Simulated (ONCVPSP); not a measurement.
Pseudopotentials across the periodic table

Generated with ld1.x 7.5 (TM, RRKJ, ultrasoft, PAW), atompaw 4.2 or ONCVPSP 4.0.1. The cutoff is in Ry: for ld1.x and atompaw files where the sum of valence levels is converged to 10 mRy in a Bessel basis, for ONCV files where the hardest occupied wave has 1 mHa per electron of residual kinetic energy. The error is the largest all-electron minus pseudo excitation energy over each file’s own four to seven test configurations (ionisations up to +4, promotions, holes and added fractions of an electron), all of which were solved. The labels leave out finer settings (local radius, basis sizes, second energies), which also bear on the numbers. Spin-polarised tests are not counted. The rows are a selection from randomly drawn settings: files with unsolved tests, undetermined cutoffs or missed reference levels are left out.

A true bound ghost makes a file unfit for plane-wave use even where its test errors are small: the radial tests pick states by their node count and pass the ghost by.

| element | potential | cutoff (Ry) | largest error (meV) | bound ghosts |
| --- | --- | --- | --- | --- |
| Be | ONCV, PBE, scalar-relativistic, rc 1.45/1.45 (sp), local smoothed, core correction yes, reference 2s0.5, qcut 5/5.4, projectors 2/1 | 15 | -21 | none |
| B | ONCV, PBEsol, scalar-relativistic, rc 1.50/1.25/1.35 (spd), local smoothed, core correction yes, reference 2s2, qcut 5.1/6.7/5.9, projectors 2/3/2 | 20 | +33 | none |
| Mo | ONCV, PBE, scalar-relativistic, rc 2.00/1.90/2.30 (spd), local smoothed, core correction no, reference 4s2 4p6 4d5 5s0.75, qcut 6.8/7.1/8.1, projectors 3/1/2 | 36 | +3.1 | none |
| Ce | ONCV, PBE, scalar-relativistic, rc 2.70/2.10/2.95/1.15 (spdf), local smoothed, core correction no, reference 4f1 5s2 5p6 5d1 6s1, qcut 5.4/5.5/5.6/13.3, projectors 3/2/2/2 | 171 | -167 | none |
| Es | ONCV, PBE, scalar-relativistic, rc 2.10/1.50/4.00/1.60 (spdf), local smoothed, core correction no, reference 5f10 6s2 6p6 6d1 7s2, qcut 6.3/5.8/4.7/10.8, projectors 3/2/3/2 | 95 | -80 | s |

Task: Fill in the row for Ba: ONCV, PBE, scalar-relativistic, rc 3.15/2.45/2.55 (spd), local smoothed, core correction no, reference 5s2 5p6 6s2, qcut 4.6/6.2/4, projectors 2/2/2.

Result: cutoff 21 Ry, largest error -2.7 meV, bound ghosts: none.

Task: Fill in the row for N: ONCV, PBEsol, scalar-relativistic, rc 1.22/2.25 (sp), local s, core correction yes, reference 2s2 2p3, qcut 5.8/7.8, projectors 0/2.

Result: cutoff 58 Ry, largest error +2025 meV, bound ghosts: none.

Task: Fill in the row for Ga: ONCV, LDA (Perdew-Zunger), scalar-relativistic, rc 2.00/2.60/0.85 (spd), local smoothed, core correction yes, reference 3d10 4s1.5 4p1.5, qcut 3.5/2.7/17.7, projectors 2/2/2.

Result: cutoff 256 Ry, largest error -229 meV, bound ghosts: s, p.

Timing: 8 timed runs behind this took 1.6 to 7.4 s of wall time each (median 3.8 s), on one thread (processor not recorded).
